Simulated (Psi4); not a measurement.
C$_{4}$H$_{12}$AlN$_{2}$ (SMILES C[N](C)[Al][N](C)C), doublet, at a GFN2-xTB geometry (such geometries of metal compounds can be far from the true shape) (the spin is typed, not shown lowest). Base run: SVWN/STO-3G (Psi4).

The Psi4 input:
```
memory 2 GB

molecule mol {
0 2
Al   -0.774002   -0.095639   -0.203622
N    -0.242186    1.637287   -0.040412
C    -0.885186    2.729490   -0.747499
C     0.870599    2.091104    0.769836
H    -1.274887    3.480636   -0.050028
H    -0.187309    3.230126   -1.429845
H    -1.716449    2.327628   -1.332043
H     1.648751    2.560565    0.155273
H     0.544115    2.821928    1.519675
H     1.301182    1.230934    1.283349
N     0.149040   -1.648796    0.015907
C    -0.487951   -2.899161    0.386258
C     1.584981   -1.787682   -0.123830
H    -0.307379   -3.676148   -0.366229
H    -0.115767   -3.267575    1.350113
H    -1.564886   -2.733083    0.468801
H     2.050716   -2.103443    0.817971
H     1.839698   -2.527374   -0.892550
H     2.001608   -0.822827   -0.414462
}

set {
  basis sto-3g
  reference uks
}

energy('svwn')
print_variables()
```

The base run was repeated with changes; each row names its change, and settings that it needs were set with it.

```tsv
change	ΔE vs base (mEh)	SCF cycles	grid points	basis functions
base	0.000	8	400562	51
df_basis_scf = cc-pvtz-jkfit	2.244	8	400562	51
df_basis_scf = def2-universal-jkfit	0.000	8	400562	51
puream = true	0.000	8	400562	51
scf_initial_accelerator = ediis	0.000	8	400562	51
basis_guess = sto-3g	0.000	1	400562	51
damping_percentage = 50	-0.003	32	400562	51
scf_type = dfdirj+link	0.000	8	400562	51
dft_radial_points = 50	-0.002	8	270964	51
dft_spherical_points = 110	-0.747	8	146190	51
e_convergence = 1e-10	0.000	11	400562	51
dft_spherical_points = 590	-0.028	8	780798	51
dft_nuclear_scheme = becke	0.038	8	397321	51
```

Open shells are given as the SCF converged; they aren't shown to be the lowest states, and a large step between rows can be another state.
